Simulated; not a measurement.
Db7+, configuration [Rn] 5f12.

Calculated with a radial shooting solver on a logarithmic mesh with Libxc functionals: scalar-relativistic Kohn-Sham, LDA (Slater exchange, Perdew-Wang correlation), spin-polarised, spherical densities, finite nucleus; open shells are filled with parallel spins first (spin-orbit coupling, left out, can overturn this in heavy ions); Fermi nuclear charge, rms radius 5.96 fm (estimated from 0.836 A^(1/3) + 0.57 fm).

Energy parts (hartree):
| part | energy |
|---|---|
| total | -39417.7649 |
| kinetic | 49595.1703 |
| electron-nucleus | -102415.0314 |
| Hartree | 13983.2256 |
| exchange-correlation | -581.1295 |

Orbitals (lengths in bohr, moments of r in powers of bohr; <r^-3> diverges for s and p1/2; r(max) is where P^2 peaks):
| orbital | occ. | eigenvalue (hartree) | <1/r> | <r^-3> | r(max) | <r> |
|---|---|---|---|---|---|---|
| 1s up | 1 | -5939.175 | 159.5 | - | 0.006220 | 0.01106 |
| 1s down | 1 | -5939.175 | 159.5 | - | 0.006220 | 0.01106 |
| 2s up | 1 | -1175.171 | 37.70 | - | 0.03883 | 0.04638 |
| 2s down | 1 | -1175.170 | 37.70 | - | 0.03883 | 0.04638 |
| 2p up | 3 | -922.3615 | 28.72 | 85290 | 0.03477 | 0.04521 |
| 2p down | 3 | -922.3605 | 28.72 | 85290 | 0.03477 | 0.04521 |
| 3s up | 1 | -311.6316 | 13.65 | - | 0.1112 | 0.1203 |
| 3s down | 1 | -311.6168 | 13.65 | - | 0.1112 | 0.1203 |
| 3p up | 3 | -243.4409 | 11.19 | 21820 | 0.1176 | 0.1279 |
| 3p down | 3 | -243.4250 | 11.19 | 21820 | 0.1176 | 0.1279 |
| 3d up | 5 | -196.0664 | 10.19 | 2102 | 0.09689 | 0.1173 |
| 3d down | 5 | -196.0532 | 10.19 | 2102 | 0.09688 | 0.1173 |
| 4s up | 1 | -88.10452 | 5.989 | - | 0.2464 | 0.2574 |
| 4s down | 1 | -88.09359 | 5.989 | - | 0.2464 | 0.2574 |
| 4p up | 3 | -65.95889 | 5.037 | 6145 | 0.2704 | 0.2837 |
| 4p down | 3 | -65.94873 | 5.037 | 6144 | 0.2704 | 0.2837 |
| 4d up | 5 | -47.91635 | 4.530 | 552.6 | 0.2728 | 0.2928 |
| 4d down | 5 | -47.90511 | 4.531 | 552.7 | 0.2728 | 0.2928 |
| 4f up | 7 | -30.26539 | 4.187 | 128.9 | 0.2313 | 0.2805 |
| 4f down | 7 | -30.24997 | 4.187 | 128.9 | 0.2314 | 0.2805 |
| 5s up | 1 | -23.93748 | 2.812 | - | 0.4958 | 0.5146 |
| 5s down | 1 | -23.89566 | 2.814 | - | 0.4956 | 0.5144 |
| 5p up | 3 | -16.67835 | 2.355 | 1675 | 0.5598 | 0.5878 |
| 5p down | 3 | -16.62843 | 2.357 | 1677 | 0.5596 | 0.5875 |
| 5d up | 5 | -10.29991 | 1.998 | 129.8 | 0.6195 | 0.6698 |
| 5d down | 5 | -10.24642 | 1.999 | 129.9 | 0.6192 | 0.6698 |
| 5f up | 7 | -4.40591 | 1.534 | 19.82 | 0.7122 | 0.8470 |
| 5f down | 5 | -4.35538 | 1.531 | 19.76 | 0.7122 | 0.8492 |
| 6s up | 1 | -6.50135 | 1.254 | - | 1.006 | 1.074 |
| 6s down | 1 | -6.46204 | 1.250 | - | 1.007 | 1.076 |
| 6p up | 3 | -4.59249 | 1.004 | 329.1 | 1.202 | 1.300 |
| 6p down | 3 | -4.56524 | 0.9997 | 325.6 | 1.205 | 1.304 |

The highest occupied level is 5f down at -118.52 eV. Spin moment in Bohr magnetons: 2. The electron density at the nucleus is 2.126e+07 e/bohr^3 (large components only). Summed over all electrons, <r^2> = 35.25 bohr^2, which gives a Langevin (diamagnetic) susceptibility term of -27.9 x 10^-6 cm^3/mol. The spin density at the nucleus is -12.24 e/bohr^3 (1s -0.01, 2s -4.17, 3s -16.93, 4s 11.64, 5s -46.53, 6s 43.76). The density falls to 0.001 e/bohr^3 at r = 2.72 bohr. For comparison, the ionisation energy in NIST's Atomic Spectra Database is 126 eV (theoretical). In exact Kohn-Sham theory the highest level is minus the ionisation energy, but local and semilocal functionals leave it too shallow, through self-interaction and a potential that decays too fast; potentials with the right tail come closer.

Cost: the calculation behind this took 0.34 s (wall time) on one thread (processor not recorded).
